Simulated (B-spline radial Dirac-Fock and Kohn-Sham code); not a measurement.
# Relativistic shifts of the levels of No³¹⁺

System: nobelium as No³¹⁺, configuration [Xe] 4f14 5d3.

Both columns are ΔSCF binding energies of the configuration average from an atomic code on a B-spline grid: non-relativistic Hartree-Fock with a point nucleus, and Dirac-Fock with a finite nucleus and the Coulomb interaction alone, averaged over the two j levels with weights 2j+1.

| shell | Hartree-Fock (eV) | Dirac-Fock (eV) | shift (eV) | shift (%) |
| --- | --- | --- | --- | --- |
| 1s | 126074.2 | 151221.3 | +25147.11 | +19.95 |
| 2s | 23249.7 | 30344.1 | +7094.31 | +30.51 |
| 2p | 22572.7 | 25050.0 | +2477.28 | +10.97 |
| 3s | 6797.3 | 8662.9 | +1865.63 | +27.45 |
| 3p | 6460.7 | 7186.7 | +725.92 | +11.24 |
| 3d | 5838.8 | 5813.5 | -25.31 | -0.43 |
| 4s | 2484.2 | 3026.6 | +542.37 | +21.83 |
| 4p | 2321.4 | 2529.3 | +207.93 | +8.96 |
| 4d | 2018.3 | 2012.3 | -5.95 | -0.29 |
| 4f | 1597.6 | 1542.9 | -54.66 | -3.42 |
| 5s | 1166.5 | 1339.1 | +172.62 | +14.80 |
| 5p | 1088.1 | 1153.5 | +65.45 | +6.01 |
| 5d | 958.8 | 957.8 | -0.94 | -0.10 |

Relativity binds 1s, 2s, 2p, 3s, 3p, 4s, 4p, 5s, 5p more strongly, among those listed most of all 2s in relative terms, and 3d, 4d, 4f, 5d more weakly, because the contracted s and p shells screen the nucleus better.

Values without a named source are computed, but for edge energies of neutral atoms, which are taken from tables.
